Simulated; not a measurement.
Gas-phase electronic energies from the program, PBE0-D4/def2-TZVP geometries. CCSD(T)/CBS adds triple-zeta CCSD(T) − MP2 to the extrapolated MP2 energy (def2 sets, frozen cores). DFT in def2-TZVPP. B3LYP here is the variant with VWN-RPA as its local correlation; programs differ in this. Elements past krypton have def2 core potentials. For Sb outer-core shells are correlated without core-valence functions, which leaves a few kJ/mol of doubt a bond. One conformer a species, not always the lowest.

Consider the redistribution: `FC[SiH2]CS` + `C[SiH](O)[SbH2]` → `SC[SiH2][SbH2]` + `C[SiH](O)CF`.

```json
{"level": "PBE-D4", "ΔE (kJ/mol)": "-12.4", "difference from CCSD(T)/CBS": "1.1"}
{"level": "r2SCAN-D4", "ΔE (kJ/mol)": "-14.4", "difference from CCSD(T)/CBS": "-0.9"}
{"level": "PBE0-D4", "ΔE (kJ/mol)": "-12.7", "difference from CCSD(T)/CBS": "0.8"}
{"level": "B3LYP-D4", "ΔE (kJ/mol)": "-12.0", "difference from CCSD(T)/CBS": "1.5"}
{"level": "ωB97X-V", "ΔE (kJ/mol)": "-11.9", "difference from CCSD(T)/CBS": "1.6"}
{"level": "ωB97M-V", "ΔE (kJ/mol)": "-12.1", "difference from CCSD(T)/CBS": "1.4"}
{"level": "B2PLYP", "ΔE (kJ/mol)": "-13.9", "difference from CCSD(T)/CBS": "-0.4"}
{"level": "PBE", "ΔE (kJ/mol)": "-13.5", "difference from CCSD(T)/CBS": "0.0"}
{"level": "r2SCAN", "ΔE (kJ/mol)": "-14.6", "difference from CCSD(T)/CBS": "-1.1"}
{"level": "PBE0", "ΔE (kJ/mol)": "-13.7", "difference from CCSD(T)/CBS": "-0.2"}
{"level": "B3LYP", "ΔE (kJ/mol)": "-13.8", "difference from CCSD(T)/CBS": "-0.3"}
{"level": "HF/def2-TZVPP", "ΔE (kJ/mol)": "-14.5", "difference from CCSD(T)/CBS": "-1.0"}
{"level": "MP2/def2-TZVPP", "ΔE (kJ/mol)": "-13.8", "difference from CCSD(T)/CBS": "-0.3"}
{"level": "SCS-MP2/def2-TZVPP", "ΔE (kJ/mol)": "-13.7", "difference from CCSD(T)/CBS": "-0.2"}
{"level": "CCSD/def2-TZVPP", "ΔE (kJ/mol)": "-13.7", "difference from CCSD(T)/CBS": "-0.2"}
{"level": "CCSD(T)/def2-TZVPP", "ΔE (kJ/mol)": "-13.8", "difference from CCSD(T)/CBS": "-0.3"}
{"level": "HF/def2-QZVPP", "ΔE (kJ/mol)": "-14.5", "difference from CCSD(T)/CBS": "-1.0"}
{"level": "MP2/def2-QZVPP", "ΔE (kJ/mol)": "-13.6", "difference from CCSD(T)/CBS": "-0.1"}
{"level": "SCS-MP2/def2-QZVPP", "ΔE (kJ/mol)": "-13.5", "difference from CCSD(T)/CBS": "0.0"}
{"level": "HF/CBS(def2)", "ΔE (kJ/mol)": "-14.5", "difference from CCSD(T)/CBS": "-1.0"}
{"level": "MP2/CBS(def2)", "ΔE (kJ/mol)": "-13.5", "difference from CCSD(T)/CBS": "0.0"}
{"level": "CCSD/CBS(def2)", "ΔE (kJ/mol)": "-13.4", "difference from CCSD(T)/CBS": "0.1"}
{"level": "CCSD(T)/CBS", "ΔE (kJ/mol)": "-13.5", "difference from CCSD(T)/CBS": "0"}
```

Largest T1 diagnostic among the species: 0.013.

CCSD(T)/CBS has its own doubt, a few kJ/mol and more with outer-core shells, so smaller differences from it don't rank the levels.

Wall-clock times of runs on species here (11 to 12 atoms): PBE-D4/def2-TZVPP single point (4 runs), 2.4 to 3.1 s each; r2SCAN-D4/def2-TZVPP single point (4 runs), 4.6 to 6.5 s each; B97M-V/def2-TZVPP single point, 8.5 s; wB97M-V/def2-TZVPP single point (4 runs), 11 to 15 s each; PBE0-D4/def2-TZVP relaxation (4 runs), 24 to 49 s each; CCSD(T)/def2-TZVPP single point (4 runs), 2.1 to 4.2 min each. They ran on 4 threads of various Arm Neoverse and Intel Xeon processors. The hosts were shared with other jobs. The program was a development build.
